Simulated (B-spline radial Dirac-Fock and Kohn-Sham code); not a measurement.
# Diagram lines of Ds¹⁷⁺

System: the Ds¹⁷⁺ ion in the configuration [Rn] 5f7 (tabulated as the ground configuration, which this calculation does not bear out).

Input file task.json (cfg lists n, l and occupation; rrms is the nuclear radius in fm):

```json
{"items": [{
  "Z": 110,
  "q": 17,
  "cfg": [[1, 0, 2], [2, 0, 2], [2, 1, 6], [3, 0, 2], [3, 1, 6], [3, 2, 10], [4, 0, 2], [4, 1, 6], [4, 2, 10], [4, 3, 14], [5, 0, 2], [5, 1, 6], [5, 2, 10], [5, 3, 7], [6, 0, 2], [6, 1, 6]],
  "A": 282,
  "rrms": 6.0522,
  "do": ["binding"]
}]}
```

Command: `python xray_run.py task.json out`

The computed values come from a radial finite-basis atomic code: relaxed Dirac-Fock hole states (ΔSCF) with Breit and QED corrections and a finite nucleus. A line energy is the difference of two single-hole energies; the list is a selection of electric-dipole transitions between resolved j subshells. Electron correlation is not included.

```
        line  energy (keV)  wavelength (Å)
 Kβ2' (K-N3)       179.760        0.068972
Kβ2'' (K-N2)       179.092        0.069229
  Kβ1 (K-M3)       174.625        0.071000
  Kβ3 (K-M2)       172.284        0.071965
  Kα1 (K-L3)       155.589        0.079687
  Kα2 (K-L2)       145.936        0.084958
 Lγ4 (L1-O3)        36.411         0.34051
 Lγ6 (L2-O4)        35.500         0.34925
 Lγ3 (L1-N3)        34.900         0.35525
 Lγ2 (L1-N2)        34.232         0.36219
 Lγ1 (L2-N4)        34.199         0.36253
 Lγ5 (L2-N1)        32.913         0.37670
```
